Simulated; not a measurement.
Cl₂F₄In₂, singlet, geometry from GFN2-xTB (such geometries of metal compounds can be far from the true shape) (core potentials on In); the program with BLYP/def2-SV(P).

The input:
Input:
```yaml
crystal:
  periodic: [false, false, false]
  atoms:
    - {symbol: In, position_ang: [1.72103688, -0.00315518, 0.00797254]}
    - {symbol: In, position_ang: [-1.72103688, 0.00315518, -0.00797254]}
    - {symbol: Cl, position_ang: [0.00318646, 1.75097383, 0.00509527]}
    - {symbol: F, position_ang: [2.69797224, -0.55097889, 1.60819472]}
    - {symbol: F, position_ang: [2.71475772, 0.54105573, -1.58312077]}
    - {symbol: Cl, position_ang: [-0.00318646, -1.75097383, -0.00509527]}
    - {symbol: F, position_ang: [-2.71278729, 0.54171008, 1.58627158]}
    - {symbol: F, position_ang: [-2.69994268, -0.53178692, -1.61134553]}
basis:
  gaussian:
    orbitals: def2-SV_P_.json
    point_charges:
      - {charge: 0.5, position_ang: [-2.9335, -3.5259, 4.1551]}
hamiltonian:
  xc: blyp
```
The basis file holds def2-SV(P) in the JSON format of the Basis Set Exchange.

Question: Write the output that the program gives for this input, abridged.

Answer: 
```
Functional definition: BLYP
1614 factors; their error is unknown
mean field evaluation 1: about -46233.5114 eV, gradient 8.4e1 eV
mean field evaluation 2: about -46037.8479 eV, gradient 3.3e2 eV
mean field evaluation 4: about -46245.2078 eV, gradient 2.0e1 eV
mean field evaluation 8: about -46246.1351 eV, gradient 2.6e-1 eV
mean field evaluation 16: about -46246.0715 eV, gradient 1.1e-3 eV
mean field -46246.07153797 eV, -1699.5117823074 hartree, gradient 3.2e-5 eV, S^2 0.000000; 0 other end points of the search recorded, 0 dependent functions left out
reference -46246.07200298 eV, -1699.5117993960 hartree; 56, 56 occupied and 88, 88 virtual orbitals, 1614 factors
Total energy: -46246.07200298 eV, -1699.5117993960 hartree
```
